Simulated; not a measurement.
`CC(=O)C1CC1` + CH₃OH → `COC(=O)C1CC1` + CH₄  (substitution at a C–C bond)

Calculated with an electronic-structure code (gas phase, PBE0-D4/def2-TZVP geometries, no zero-point term in ΔE). CBS: MP2 limit from def2 TZ/QZ plus the TZ coupled-cluster correction, frozen cores. This one scheme is used for every species. Functionals use def2-TZVPP. B3LYP here is the variant with VWN-RPA as its local correlation; programs differ in this. HSE06 is defined as in plane-wave codes. Each species was taken in one conformer, which may not be the lowest.

| level | ΔE (kJ/mol) | difference from CCSD(T)/CBS |
| --- | --- | --- |
| LDA (SPW92) | -71.0 | -13.9 |
| revPBE-D4 | -61.9 | -4.8 |
| BLYP-D4 | -65.0 | -7.9 |
| r2SCAN-D4 | -68.7 | -11.6 |
| B97M-V | -67.8 | -10.7 |
| PBE0-D4 | -61.8 | -4.7 |
| B3LYP-D4 | -64.1 | -7.0 |
| r2SCANh-D4 | -67.5 | -10.4 |
| r2SCAN0-D4 | -66.0 | -8.9 |
| HSE06-D4 | -61.7 | -4.6 |
| BHLYP-D4 | -64.1 | -7.0 |
| CAM-B3LYP-D4 | -66.3 | -9.2 |
| ωB97X-V | -64.2 | -7.1 |
| ωB97M-V | -62.4 | -5.3 |
| B2PLYP | -63.0 | -5.9 |
| PBE-QIDH | -61.8 | -4.7 |
| PBE | -62.1 | -5.0 |
| BLYP | -62.8 | -5.7 |
| r2SCAN | -68.2 | -11.1 |
| PBE0 | -60.6 | -3.5 |
| B3LYP | -62.3 | -5.2 |
| r2SCANh | -66.9 | -9.8 |
| r2SCAN0 | -65.3 | -8.2 |
| HSE06 | -60.6 | -3.5 |
| BHLYP | -62.7 | -5.6 |
| CAM-B3LYP | -65.0 | -7.9 |
| LC-ωPBE | -62.1 | -5.0 |
| RPA@PBE/def2-TZVPP | -60.7 | -3.6 |
| HF/def2-SVP | -75.0 | -17.9 |
| CCSD(T)/def2-SVP | -75.1 | -18.0 |
| MP2/def2-TZVPP | -60.7 | -3.6 |
| SCS-MP2/def2-TZVPP | -59.9 | -2.8 |
| CCSD/def2-TZVPP | -58.9 | -1.8 |
| CCSD(T)/def2-TZVPP | -60.8 | -3.7 |
| HF/def2-QZVPP | -62.5 | -5.4 |
| MP2/def2-QZVPP | -58.3 | -1.2 |
| SCS-MP2/def2-QZVPP | -57.4 | -0.3 |
| HF/CBS(def2) | -62.3 | -5.2 |
| MP2/CBS(def2) | -57.0 | 0.1 |
| CCSD/CBS(def2) | -55.2 | 1.9 |
| CCSD(T)/CBS | -57.1 | 0 |

Largest T1 diagnostic among the species: 0.013.

At CCSD(T), def2-SVP lies −18.0 kJ/mol from the extrapolated value and def2-TZVPP −3.7 kJ/mol. Leaving LDA and LC-ωPBE aside and taking each functional with its dispersion term where it has one, the values spread over 7.0 kJ/mol, from r2SCAN-D4 to HSE06-D4. LDA lies −8.8 kJ/mol from PBE without D4.

CCSD(T)/CBS has its own doubt, a few kJ/mol and more with outer-core shells, so smaller differences from it don't rank the levels.

Wall-clock times of runs on species here (5 to 15 atoms): CCSD(T)/def2-SVP single point (4 runs), 0.2 to 12 s each on 2 to 4 threads, plus one NVIDIA H100 GPU for one of the runs; PBE-D4/def2-TZVPP single point (4 runs), 0.3 to 3.6 s each on 2 to 4 threads, plus one NVIDIA H100 GPU for one of the runs; wB97X-V/def2-TZVPP single point (4 runs), 0.75 to 9.5 s each on 2 to 4 threads, plus one NVIDIA H100 GPU for one of the runs; PBE0-D4/def2-TZVP vibrational analysis (4 runs), 1.7 s to 4.7 min each on 2 to 4 threads, plus one NVIDIA H100 GPU for one of the runs. They ran on AMD EPYC 7R13 or Intel Xeon Platinum 8488C (where recorded). Some hosts and some GPUs were shared, so the times are rough. The program was a development build.
